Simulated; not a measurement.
Ideal-gas functions of CH₄AlClFSb (`[F][Al]([SbH2])[CH2]Cl`) at 500 K and 1 bar, from a frequency run at PBE0-D4/def2-TZVP.

Molar mass 219.24 g/mol, point group C1 (symmetry number 1), electronic degeneracy 1, moments of inertia 181.12, 722.947, 828.093 u Å². Harmonic wavenumbers (cm⁻¹, unscaled): 61, 76, 98, 129, 156, 190, 293, 441, 480, 595, 631, 673, 827, 839, 1054, 1103, 1414, 1955, 1963, 3121, 3204.

Use S(trans) = R[1.5 ln M + 2.5 ln T − 1.1517]; rotational temperatures θ = 24.2544 K / I; S(rot) = R[ln(√π/σ · √(T³/θAθBθC)) + 1.5]; for each mode x = 1.438777 ν̃/T, S = R[x/(eˣ − 1) − ln(1 − e⁻ˣ)] and H = RT x/(eˣ − 1); 1 cm⁻¹ = 0.0119627 kJ/mol; R = 8.31446 J/(mol·K).

Task: By hand: the entropy, in J/(mol·K).

Result: Translation 186.8. Rotation: θ = 0.1339, 0.0335, 0.0293 K, giving 131.9. Vibration, mode by mode: 22.79, 20.97, 18.87, 16.60, 15.04, 13.44, 9.98, 6.87, 6.26, 4.79, 4.41, 4.01, 2.83, 2.75, 1.69, 1.51, 0.73, 0.20, 0.20, 0.01, 0.01, in all 153.9. Electronic 0.0. Sum 472.6 J/(mol·K).

Task: By hand: H − E and G − E in kJ/mol, counted from the electronic energy.

Result: Zero-point energy ½ × 19303 × 0.0119627 = 115.5; thermal vibration 35.7; translation, rotation and pV give 4 RT = 16.6. H − E = 167.8 kJ/mol, and G − E = 167.8 − 500 × 472.6/1000 = -68.5 kJ/mol.

Vibration gives 33 % of the entropy, 79.2 J/(mol·K) of it from the modes under 150 cm⁻¹: soft modes count most, and the harmonic formula is weakest for them. The sum counts one conformer and one mirror image; others add a mixing term.

Wall times of runs on this molecule (9 atoms): PBE0-D4/def2-TZVP relaxation, 15 s; PBE0-D4/def2-TZVP vibrational analysis, 58 s. They ran on 4 threads of AMD EPYC 9R05. The hosts were shared, so the times are rough. The program was a development build.
